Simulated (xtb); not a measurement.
C6H11N2, charge -1, singlet, from a rough starting geometry (a state made from the parent by changing its charge); GFN2-xTB (xtb 6.7.1).

Input for xtb:
```
$ xtb mol.xyz --gfn 2 --chrg -1 --opt vtight --json

# file mol.xyz
19

C     -0.70192234     0.01540525     1.56685670
C     -0.53268397     0.17030948    -0.02580292
C     -1.05676652    -1.06944726    -0.66688069
C     -1.45998506     1.35915277    -0.47604667
N      0.75476616     0.46572875    -0.40654480
C      1.66592746    -0.28490655    -0.10880787
C      3.19956348    -0.09195037    -0.47131354
N      3.71897865     0.90612742    -1.04824963
H     -1.77131827    -0.13322261     1.82025195
H     -0.16719692    -0.80049370     1.89707400
H     -0.34494577     0.96934963     2.02484645
H     -2.15832673    -1.28215823    -0.54705803
H     -0.53009110    -2.00072217    -0.32983267
H     -0.97436159    -1.04935563    -1.75049956
H     -1.09885969     2.33573387    -0.00085271
H     -2.45997351     1.25979336    -0.23087807
H     -1.33041257     1.49879482    -1.59164889
H      1.50382372    -1.31442916     0.41324309
H      3.75338087    -0.99178929    -0.07673975
```

It wrote (shortened):

```
   ID    Z sym.   atoms
    1    6 C      1-4, 6, 7
    2    7 N      5, 8
    3    1 H      9-19

           -------------------------------------------------
          |                Calculation Setup                |
           -------------------------------------------------

           -------------------------------------------------
          |                 G F N 2 - x T B                 |
           -------------------------------------------------

          ...................................................
          :                      SETUP                      :
          :.................................................:
          :  # basis functions                  43          :
          :  # atomic orbitals                  43          :
          :  # shells                           27          :
          :  # electrons                        46          :
          :  max. iterations                   250          :
          :  Hamiltonian                  GFN2-xTB          :
          :  restarted?                      false          :
          :  GBSA solvation                  false          :
          :  PC potential                    false          :
          :  electronic temp.          300.0000000     K    :
          :  accuracy                    1.0000000          :
          :  -> integral cutoff          0.2500000E+02      :
          :  -> integral neglect         0.1000000E-07      :
          :  -> SCF convergence          0.1000000E-05 Eh   :
          :  -> wf. convergence          0.1000000E-03 e    :
          :  Broyden damping             0.4000000          :
          :  net charge                         -1          :
          :  unpaired electrons                  0          :
          ...................................................

 iter      E             dE          RMSdq      gap      omega  full diag
   1    -24.6083983 -0.246084E+02  0.362E+00    2.06       0.0  T
   2    -24.6877140 -0.793156E-01  0.232E+00    0.43       1.0  T
   3    -24.6905268 -0.281282E-02  0.114E+00    0.23       1.0  T
   4    -24.6908179 -0.291122E-03  0.463E-01    0.16       1.0  T
   5    -24.6925629 -0.174495E-02  0.147E-01    0.17       1.0  T
   6    -24.6925745 -0.116329E-04  0.247E-02    0.18       1.0  T
   7    -24.6925664  0.811708E-05  0.282E-02    0.19       1.0  T
   8    -24.6925603  0.607433E-05  0.300E-02    0.17       1.0  T
[...]
 * total energy  :   -24.3945217 Eh     change        0.1248903E-06 Eh
 * total energy  :   -24.3945219 Eh     change       -0.1918902E-06 Eh
 * total energy  :   -24.3945218 Eh     change        0.1577962E-06 Eh
 * total energy  :   -24.3945220 Eh     change       -0.1809824E-06 Eh
 * total energy  :   -24.3945218 Eh     change        0.1516828E-06 Eh
 * total energy  :   -24.3945220 Eh     change       -0.1677965E-06 Eh
 * total energy  :   -24.3945218 Eh     change        0.1521516E-06 Eh
 * total energy  :   -24.3945220 Eh     change       -0.1632052E-06 Eh
 * total energy  :   -24.3945218 Eh     change        0.1434288E-06 Eh
 * total energy  :   -24.3945220 Eh     change       -0.1507672E-06 Eh
 * total energy  :   -24.3945220 Eh     change        0.5770026E-08 Eh
 * total energy  :   -24.3945220 Eh     change       -0.1273029E-07 Eh
   *** GEOMETRY OPTIMIZATION CONVERGED AFTER 140 ITERATIONS ***
         :: total energy             -24.394521991908 Eh    ::
[...]
 ---------------------------------------------------------------------------
     1   6 C    3.996 --    10 H    0.988     9 H    0.987    11 H    0.984
                             2 C    0.977
     2   6 C    3.986 --     5 N    1.009     3 C    0.988     4 C    0.980
                             1 C    0.977
     3   6 C    3.996 --     2 C    0.988    13 H    0.988    12 H    0.988
                            14 H    0.987
     4   6 C    3.997 --    17 H    0.988    16 H    0.986    15 H    0.984
                             2 C    0.980
     5   7 N    2.992 --     6 C    1.671     2 C    1.009     8 N    0.204
     6   6 C    3.888 --     5 N    1.671     7 C    0.963    18 H    0.937
                             8 N    0.260
     7   6 C    3.971 --     8 N    2.074     6 C    0.963    19 H    0.903
     8   7 N    2.624 --     7 C    2.074     6 C    0.260     5 N    0.204
     9   1 H    1.000 --     1 C    0.987
    10   1 H    1.000 --     1 C    0.988
    11   1 H    1.000 --     1 C    0.984
    12   1 H    0.999 --     3 C    0.988
    13   1 H    0.999 --     3 C    0.988
    14   1 H    0.999 --     3 C    0.987
    15   1 H    0.999 --     4 C    0.984
    16   1 H    0.999 --     4 C    0.986
    17   1 H    0.999 --     4 C    0.988
    18   1 H    0.996 --     6 C    0.937
    19   1 H    0.986 --     7 C    0.903
 ---------------------------------------------------------------------------

Topologies differ in total number of bonds
Writing topology from bond orders to xtbtopo.mol

molecular dipole:
                 x           y           z       tot (Debye)
 q only:       -4.262      -0.807       0.974
   full:       -4.621      -0.873       1.290      12.395
molecular quadrupole (traceless):
                xx          xy          yy          xz          yz          zz
 q only:      -25.344     -10.266      11.152       9.686       1.851      14.192
  q+dip:      -26.787     -13.958      11.237      10.699       3.064      15.550
   full:      -26.688     -14.084      10.560      11.223       2.444      16.129

optimized geometry written to: xtbopt.xyz

           -------------------------------------------------
          | TOTAL ENERGY              -24.394521991908 Eh   |
          | GRADIENT NORM               0.000008222538 Eh/α |
          | HOMO-LUMO GAP               1.314860509563 eV   |
           -------------------------------------------------

normal termination of xtb
```
